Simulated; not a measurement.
Task: The table gives one normalised radial function P(r) = r R(r) of Fm23+ in [Xe] 4f14 5d9 (r in bohr). All-electron calculation, scalar-relativistic Kohn-Sham, LDA (Slater exchange, VWN5 correlation), spin-polarised, spherical densities, finite nucleus; open shells are filled with parallel spins first (spin-orbit coupling, left out, can overturn this in heavy ions); Fermi nuclear charge, rms radius 5.89 fm (estimated from 0.836 A^(1/3) + 0.57 fm). Program: a radial shooting solver on a logarithmic mesh with Libxc functionals.

r,P
0.002148,0.0004
0.002797,0.0007
0.003672,0.0014
0.004781,0.0028
0.006225,0.0056
0.008106,0.0109
0.01056,0.0211
0.01374,0.0398
0.0179,0.0732
0.02349,0.1319
0.03059,0.2216
0.03983,0.3467
0.05186,0.4917
0.06753,0.6046
0.08794,0.5896
0.1145,0.3423
0.1503,-0.1649
0.1957,-0.6898
0.2548,-0.8470
0.3318,-0.3554
0.4321,0.5867
0.5626,1.3369
0.7326,1.3814
0.9616,0.8367
1.252,0.3001
1.63,0.0568
2.123,0.0048

Which n and l does it have? It may be an empty orbital.

Result: n = 5, l = 2: the number of nodes gives n - l - 1 = 2, the rise at small r (about r^(l+1), flatter next to the nucleus through relativity) gives l, and the extent must fit the shell. The curve is that of 5d down; the table hardly tells the two spins apart. 5d down: eigenvalue -641.06 eV, 2 radial nodes at r = 0.139, 0.369 bohr, <r> = 0.678 bohr, 90 % of the charge inside 0.964 bohr.

Run time: the run behind this needed 0.26 s on one thread (processor not recorded).
